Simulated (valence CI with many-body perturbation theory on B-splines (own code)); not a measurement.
**Ladder of approximations for Mt70+**

Computed by valence CI with perturbative core correlation (CI+MBPT): three valence electrons over a frozen Dirac-Fock core [Kr], radial functions for each j: 9 s, 9 p, 10 d, 8 f, 5 g, 3 h, 1 i, with the one-electron correlation potential Σ1, the two-electron term Σ2, the three-electron term Σ3, Breit, model QED; selected CI, second order for the rest (own B-spline code, finite nucleus).

The last digits are not significant, and no measured levels were compared; by estimate large intervals hold to a few tenths of a per cent, small ones and those within an open d or f shell to about a per cent. The list stops below the first excitations out of the core. Only levels of the ground parity were solved; by the run's estimate the other parity begins above the list, which can be wrong where configurations are misplaced.

Each rung adds one term. CI alone is the Dirac-Coulomb CI over the frozen core; QED comes last and gives the full result, which names the levels. Energies are above (4d3/2^3) J=3/2 on the same rung, in eV.

Levels are named by their leading jj configuration (3d3/2^4 stands for four electrons in 3d with j = 3/2), which in mixed levels can hold well under half, so a name can repeat and another be missing. Letters in brackets count levels of one name in rising energy.

```
                    Level  CI alone
(4d3/2^2 4d5/2) J=5/2 [a]    135.21
    (4d3/2^2 4d5/2) J=3/2    138.66
    (4d3/2^2 4d5/2) J=9/2    143.02
    (4d3/2^2 4d5/2) J=7/2    143.31
    (4d3/2^2 4d5/2) J=1/2    142.65
(4d3/2^2 4d5/2) J=5/2 [b]    159.61
```

Task: What do these energies become with core correlation, Breit and QED?

Result: (4d3/2^2 4d5/2) J=5/2 [a] 133.87 (-1.333); (4d3/2^2 4d5/2) J=3/2 137.42 (-1.240); (4d3/2^2 4d5/2) J=9/2 140.70 (-2.324); (4d3/2^2 4d5/2) J=7/2 141.26 (-2.053); (4d3/2^2 4d5/2) J=1/2 141.28 (-1.373); (4d3/2^2 4d5/2) J=5/2 [b] 157.89 (-1.719).

Task: How does the ionisation energy move along the ladder, and which term matters most?

Result: CI alone 5257.7, + Σ1 5261.1, + Σ2 5263.3, + Σ3 5263.2, + Breit 5257.2, + QED 5257.5 eV. The largest step is Breit, -6.0 eV. NIST lists 5250 ± 60 eV (theoretical).

Time and hardware: the calculation behind this took 56 s of wall time on one thread of Arm Neoverse V1. The host was shared with other jobs.
